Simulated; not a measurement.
A set of 12 reactions (ligand exchange), with CCSD(T)/CBS values in kJ/mol:

```
                                                                                  reaction      ΔE
                                           `C[O][Ge][OH]` + CH₃SH → `C[S][Ge][OH]` + CH₃OH    -3.5
                            `BO[SiH](N)[SiH3]` + `CCB(O)O` → `CCB(O)O[SiH3]` + `BO[SiH2]N`   -94.7
                 `C[SiH](F)[SiH2]S` + `N[SiH](Cl)Cl` → `C[SiH](F)N[SiH](Cl)Cl` + `[SiH3]S`   -89.7
                           `[Cl][GeH]([Cl])[SeH]` + H₂Se → `[SeH][SeH]` + `[Cl][GeH2][Cl]`    62.0
                                           `[CH3][AlH][Cl]` + NH₃ → `[NH2][AlH][Cl]` + CH₄  -100.2
                                `[CH3][Ga]([NH2])[Cl]` + HCl → `[NH2][Ga]([Cl])[Cl]` + CH₄  -114.6
                                                     `CC(Cl)BN` + `CCN` → `CCNBN` + `CCCl`   -95.3
                  `O[C@@H](F)[Si@H](O)F` + `C[SiH](O)O` → `C[Si@H](O)O[Si@@H](O)F` + `OCF`  -171.8
                             `O[Si@H](F)N[Si@H](O)Cl` + H₂S → `O[SiH](F)S` + `N[SiH](O)Cl`    23.1
`[CH3][Ga]([CH3])[BH]Cl` + `C[C](=N)[GeH3]` → `C/[C]([GeH3])=[N]\[Ga]([CH3])[CH3]` + `BCl`   -52.4
                                                  `CB(N)B(O)Cl` + HBr → `CB(N)Br` + `OBCl`  -105.5
            `O[CH]([SiH3])[SnH3]` + `C=C[SiH](C)O` → `C=C[SiH](C)O[SiH3]` + `O[CH2][SnH3]`  -113.3
```

Gas-phase electronic energies from the program, PBE0-D4/def2-TZVP geometries. CCSD(T)/CBS is the MP2 limit (def2-TZVPP, def2-QZVPP) plus CCSD(T) − MP2 in def2-TZVPP, frozen cores. This one scheme is used for every species. DFT in def2-TZVPP. Elements past krypton have def2 core potentials. For Br, Ga, Ge, Se, Sn outer-core shells are correlated without core-valence functions, which leaves a few kJ/mol of doubt a bond. Scalar relativity is left out up to krypton. One conformer a species, not always the lowest.

**Question.** Give the mean, mean absolute and largest difference (level minus CCSD(T)/CBS, kJ/mol) for: PBE-D4, PBE0-D4, ωB97X-V, ωB97M-V, PBE, r2SCAN, PBE0, HF/def2-TZVPP, SCS-MP2/def2-TZVPP, CCSD/def2-TZVPP, CCSD(T)/def2-TZVPP, SCS-MP2/def2-QZVPP, MP2/CBS(def2), CCSD/CBS(def2). (An estimate is asked.)

**Answer.** The calculation gave: 
| level | mean | mean absolute | largest |
| --- | --- | --- | --- |
| PBE-D4 | 6.7 | 10.7 | 28.6 |
| PBE0-D4 | 3.0 | 7.2 | 19.8 |
| ωB97X-V | 0.6 | 3.4 | 6.9 |
| ωB97M-V | -0.2 | 2.3 | -4.6 |
| PBE | 6.2 | 11.7 | 27.1 |
| r2SCAN | -0.4 | 4.1 | -8.9 |
| PBE0 | 2.6 | 8.4 | 18.3 |
| HF/def2-TZVPP | -13.0 | 14.4 | -29.5 |
| SCS-MP2/def2-TZVPP | -4.3 | 6.0 | -13.0 |
| CCSD/def2-TZVPP | -1.1 | 3.0 | 6.0 |
| CCSD(T)/def2-TZVPP | 0.2 | 2.0 | 4.4 |
| SCS-MP2/def2-QZVPP | -4.7 | 5.5 | -13.7 |
| MP2/CBS(def2) | -3.5 | 4.3 | -10.0 |
| CCSD/CBS(def2) | -1.3 | 1.9 | -4.3 |

The largest T1 diagnostic in the set is 0.015, for `C[O][Ge][OH]` (customary mark 0.02).

CCSD(T)/CBS is a level of theory with its own doubt, and the functionals carry their triple-zeta basis error, so these figures describe this set and don't rank the functionals.

Wall times of runs on species here (2 to 19 atoms): PBE-D4/def2-TZVPP single point (47 runs), 0.2 to 23 s each on 2 to 4 threads, plus one NVIDIA H100 GPU for 6 of the runs; B97M-V/def2-TZVPP single point (36 runs), 0.55 to 16 s each on 2 to 4 threads, plus one NVIDIA H100 GPU for 2 of the runs; wB97M-V/def2-TZVPP single point (47 runs), 0.7 to 44 s each on 2 to 4 threads, plus one NVIDIA H100 GPU for 6 of the runs; CCSD(T)/def2-QZVPP single point (12 runs), 0.95 s to 4.8 min each on 2 to 4 threads, plus one NVIDIA H100 GPU for 2 of the runs; CCSD(T)/def2-TZVPP single point (47 runs), 0.25 s to 6.2 min each on 2 to 4 threads, plus one NVIDIA H100 GPU for 9 of the runs; PBE0-D4/def2-TZVP vibrational analysis (35 runs), 1.5 s to 7.6 min each on 2 to 4 threads, plus one NVIDIA H100 GPU for one of the runs. They ran on various AMD EPYC, Arm Neoverse and Intel Xeon processors (where recorded). Some hosts and some GPUs were shared with other jobs. The program was a development build.
